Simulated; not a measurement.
Reactions of `CC(C)[NH][GaH][F]`.

Program: an electronic-structure code. Geometries: PBE0-D4/def2-TZVP. ΔE: electronic, gas phase. CBS: MP2 limit from def2 TZ/QZ plus the TZ coupled-cluster correction, frozen cores. This one scheme is used for every species. DFT in def2-TZVPP. Elements past krypton have def2 core potentials. For Br, Ga, In outer-core shells are correlated without core-valence functions, which leaves a few kJ/mol of doubt a bond. Scalar relativity is left out up to krypton. Each species was taken in one conformer, which may not be the lowest. Close contacts that the SMILES don't draw, and that count in the energies: S···Ga 2.77 Å in `[F][GaH][CH2]S`.

```tsv
reaction	PBE0-D4 (kJ/mol)	ωB97M-V (kJ/mol)
`CC(C)[NH][GaH][F]` + HBr → `[F][GaH][Br]` + `CC(C)N`	-85	-83
`CC(C)[NH][GaH][F]` + `CCCCCS` → `[F][GaH][CH2]S` + `CCCCNC(C)C`	84	86
`CC(C)[NH][GaH][F]` + `[Cl][InH2]` → `[F][GaH2]` + `CC(C)[NH][InH][Cl]`	35	33
`CC(C)[NH][GaH][F]` + H₂ → `[F][GaH2]` + `CC(C)N`	26	25
`CC(C)[NH][GaH][F]` + `[CH3][GaH2]` → `[F][GaH][GaH2]` + `CNC(C)C`	62	69
```

Question: Give the CCSD(T)/CBS values in the same order. (An estimate is asked.)

Answer: Computed: -75, 93, 29, 37, 80 kJ/mol.

Largest T1 diagnostic: 0.014, for `[F][GaH][GaH2]`.

Wall-clock times of runs on species here: PBE0-D4/def2-TZVP vibrational analysis (10 runs), 0.15 s to 3.5 min each. They ran on 2 to 4 threads of various AMD EPYC and Arm Neoverse processors (where recorded). Some shared hosts; development build.
